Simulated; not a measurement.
Reactions of C₅H₁₅GeN, SMILES `C[N]([GeH3])C(C)(C)C`.

Computed with an electronic-structure code on PBE0-D4/def2-TZVP structures; ΔE is electronic, products minus reactants. CCSD(T)/CBS is the MP2 limit (def2-TZVPP, def2-QZVPP) plus CCSD(T) − MP2 in def2-TZVPP, frozen cores. This one scheme is used for every species, atoms too. For atomizations the MP2-based limit and the directly extrapolated one differ by several kJ/mol either way, and by 10 to 25 for some Ge, Se and Sn compounds, so smaller differences from it don't rank the levels. Functionals use def2-TZVPP. Open shells (•) are unrestricted, without spin–orbit coupling. Spin–orbit coupling would lower the free atoms: a little for C; clearly for Ge. For Ga, Ge outer-core shells are correlated without core-valence functions, so the limit isn't a true one: a few kJ/mol of doubt a bond, and 10 to 20 or more in all where bonds break to atoms. Scalar relativity is left out up to krypton. One conformer a species, not always the lowest.

```tsv
reaction	PBE0-D4 (eV)	CCSD/CBS(def2) (eV)	MP2/CBS(def2) (eV)
`C[N]([GeH3])C(C)(C)C` + `[OH][Ga]([Cl])[Cl]` → `CC(C)(C)[O][Ga]([Cl])[Cl]` + `C[NH][GeH3]`	-0.01	0.00	0.10
`C[N]([GeH3])C(C)(C)C` → 5 C• + Ge• + 15 H• + N•	84.36	83.15	84.69
`C[N]([GeH3])C(C)(C)C` → `CC[N]([GeH3])C(C)C`	0.01	0.03	0.07
`C[N]([GeH3])C(C)(C)C` → `C[NH][GeH3]` + isobutene	0.80	0.70	0.89
`C[N]([GeH3])C(C)(C)C` → `C[C](C)C`• + `C[N][GeH3]`•	3.40	3.59	4.23
```

(1) Give the CCSD(T)/CBS values in the same order. (Best estimate.)

Largest T1 diagnostic: 0.014, for `C[N][GeH3]`•.

Results:

(1) The program gave: 0.03, 84.20, 0.05, 0.77, 3.78 eV.

Wall times of runs on species here (5 to 22 atoms): PBE0-D4/def2-TZVPP single point (8 runs), 1.8 to 19 s each on 2 to 5 threads, plus one NVIDIA H100 GPU for 3 of the runs; PBE0-D4/def2-TZVP vibrational analysis (5 runs), 95 s to 2.8 min each on 2 to 4 threads. They ran on various AMD EPYC, Arm Neoverse and Intel Xeon processors (where recorded). Some hosts and some GPUs were shared, and the program was a development build.
